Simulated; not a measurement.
Final energies of TiN in kcal/mol relative to the state "doublet", each level at its own relaxed geometry (unnamed code in def2-TZVP; the program runs unrestricted). A few starts can't show that the lowest structure is among them.

The multiplicity alone is fixed; the levels may sit in different spatial states of the open shells.

The structure taken as zero, at PBE0/def2-TZVP:

```xyz
2

Ti     0.0031     0.0194    -0.7710
N     -0.0031    -0.0194     0.7710
```
Charge 0, spin multiplicity 2.

```tsv
state	ends at PBE0 as	PBE	r2SCAN	B3LYP (VWN5)	PBE0
quartet	bonds of the start (C∞v)	37.8	28.4	30.9	(withheld)
doublet	bonds of the start (C∞v)	0.0	0.0	0.0	0.0
```

Estimate the withheld PBE0 energies.


- quartet, PBE0: 29.8
